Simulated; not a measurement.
Results at the PBE0-D4/def2-TZVP geometry: HOMO–LUMO gap (PBE0/def2-TZVPP) 7.14 eV; HOMO energy (B3LYP/def2-TZVPP) -7.30 eV; size of the dipole moment (ωB97M-V/def2-TZVPP) 1.90 D.

Each molecule was computed in one conformer, which needn't be the lowest.

Which molecule gave them?
A. `BOC(C)C`
B. `BC(C)(C)O`
C. `CB(C)CO`
D. `FC(Cl)=C=C[SiH3]`

C. The others give `BOC(C)C`: 8.19, -8.28, 1.83; `BC(C)(C)O`: 8.20, -7.55, 2.62; `FC(Cl)=C=C[SiH3]`: 5.73, -6.96, 1.77.

B3LYP here is the variant with VWN-RPA as its local correlation; programs differ in this.

Wall-clock times of runs on species here: PBE0-D4/def2-TZVP vibrational analysis (2 runs), 76 s to 2.8 min each. They ran on 4 threads of AMD EPYC 9R45 (where recorded). Some shared hosts; development build.
